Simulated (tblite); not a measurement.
C9H10.
Structure used (GFN2-xTB), in Å, numbered top down from 1:
```
atom  x, y, z in Å
C1    -1.7745    3.0751   -0.8070
C2    -1.8749    1.7718   -1.0595
C3    -0.9696    0.7864   -0.5299
C4    -1.0697   -0.5274   -0.7813
C5    -0.1677   -1.5361   -0.2580
C6    -0.3204   -2.8378   -0.5461
C7     0.8981   -1.1088    0.5794
C8     1.8020   -0.7535    1.2882
C9     2.8898   -0.3338    2.1426
H10   -0.9910    3.4669   -0.1789
H11   -2.4650    3.7920   -1.2167
H12   -2.6714    1.4025   -1.6940
H13   -0.1697    1.1475    0.1037
H14   -1.8674   -0.8972   -1.4137
H15    0.3490   -3.5857   -0.1582
H16   -1.1217   -3.1783   -1.1797
H17    3.4525   -1.2023    2.4849
H18    3.5614    0.3281    1.5951
H19    2.5003    0.1998    3.0101
```

Calculated harmonic vibrations of the isolated species, GFN2-xTB (tblite), most abundant isotopes, no scaling. The method is semi-empirical: single wavenumbers can be off by several per cent or more. One conformer, not necessarily the lowest.

Harmonic wavenumbers (cm⁻¹): 25.7, 62.5, 73.8, 127.2, 155.5, 171.6, 212.4, 264.4, 302.6, 309.5, 379.9, 478.1, 541.0, 573.4, 648.0, 686.3, 705.7, 805.8, 859.7, 879.0, 940.7, 974.2, 977.1, 1020.4, 1027.1, 1031.2, 1102.9, 1175.7, 1222.8, 1286.7, 1297.4, 1333.1, 1389.4, 1403.6, 1412.6, 1455.2, 1456.1, 1616.1, 1632.7, 1657.7, 2378.2, 2994.8, 2997.8, 3005.9, 3046.7, 3050.6, 3068.0, 3099.1, 3107.3, 3129.6, 3138.8.

A = 2072, B = 890.8, C = 625.5 MHz; mass 118.078 u (most abundant isotopes); point group Cs, symmetry number 1.

What is the zero-point energy?

Half the sum of the wavenumbers: 33346 cm⁻¹ = 95.34 kcal/mol.

Give the ideal-gas entropy at 200 K and 1 bar in the rigid-rotor, harmonic-oscillator model (classical rotation).

Translation 38.26, rotation 28.82, vibration 23.50: S = 90.6 cal/(mol K).

And Cp and H(200 K) − H(0)?

Cp = 30.42 cal/(mol K), of which vibrations give 22.47 (their classical limit is 51 R = 101.3); H(200 K) − H(0) = 4.01 kcal/mol without the zero-point energy, 2.42 from vibrations.

How do the functions run with temperature in this model?

| T (K) | S (cal/(mol K)) | Cp (cal/(mol K)) | H − H(0) (kcal/mol) | G − H(0) (kcal/mol) | ln q(vib) |
| --- | --- | --- | --- | --- | --- |
| 150 | 82.5 | 25.7 | 2.60 | -9.78 | 4.20 |
| 250 | 97.9 | 35.2 | 5.65 | -18.82 | 7.24 |
| 298.15 | 104.5 | 39.9 | 7.45 | -23.70 | 8.64 |
| 400 | 117.6 | 49.4 | 12.01 | -35.01 | 11.52 |
| 600 | 140.5 | 64.1 | 23.44 | -60.88 | 16.91 |
| 900 | 169.5 | 78.4 | 45.00 | -107.52 | 24.35 |

q(vib) and H(0) count from the zero-point level.

Which modes carry the vibrational entropy at 200 K?

25.7 cm⁻¹: 5.34; 62.5 cm⁻¹: 3.59; 73.8 cm⁻¹: 3.27; 127.2 cm⁻¹: 2.23; 155.5 cm⁻¹: 1.86; 171.6 cm⁻¹: 1.69 cal/(mol K); the other 45 give 5.50 together.

What must be added to the electronic energy to get the Gibbs energy at 200 K and 1 bar?

ZPE + [H(200 K) − H(0)] − T·S = 95.34 + 4.01 − 18.11 = 81.24 kcal/mol.

Blend soft modes into free rotors: weight 1/[1 + (100 cm⁻¹/ν̃)⁴] for the oscillator and the rest for a rotor with moment μB/(μ + B), μ = h/(8π²ν), B = 10⁻⁴⁴ kg m². What vibrational entropy results?

21.08 cal/(mol K) in place of 23.50, which changes −T·S at 200 K by +0.48 kcal/mol.

Hindered rotation and anharmonicity are outside this model. Other conformers, if any are populated, would add a mixing term that is left out.

Time and hardware: the GFN2-xTB harmonic vibrations run behind this (19 atoms in its input) needed 1.1 s (wall time) on one thread of Arm Neoverse N1. The host was shared with other jobs, which can slow a run.
